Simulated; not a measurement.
input.yaml

```yaml
crystal:
  periodic: [false, false, false]
  atoms:
    - { symbol: Al, position_ang: [0.0, 0.0, 0.0] }
    - { symbol: F, position_ang: [0.0, 0.0, 1.69] }
    - { symbol: "N", position_ang: [1.6627, 0.0, -0.96] }
    - { symbol: H, position_ang: [2.1293, -0.9179, -1.2118] }
    - { symbol: H, position_ang: [2.1141, 0.9179, -1.2382] }
    - { symbol: "N", position_ang: [-1.6627, 0.0, -0.96] }
    - { symbol: H, position_ang: [-2.3316, -0.8164, -0.8614] }
    - { symbol: H, position_ang: [-1.9118, 0.8164, -1.5886] }
basis:
  gaussian: { orbitals: STO-3G }
hamiltonian:
  xc: r2scan
  dispersion: d4
relax:
  f_tol: 0.02
  max_steps: 40
```

Run as:

```bash
$ dft run input.yaml --threads 1 --pin off --max-ram 2048MiB --backend cpu --events-out ev --progress --plain --runs-dir out
```

Hardware: 1 thread of Arm Neoverse N1, with other jobs on the host.

Q: Roughly how long does this run take, and how much memory?

A: 86 s, with a peak of 0.13 GiB, for 23 ionic steps.
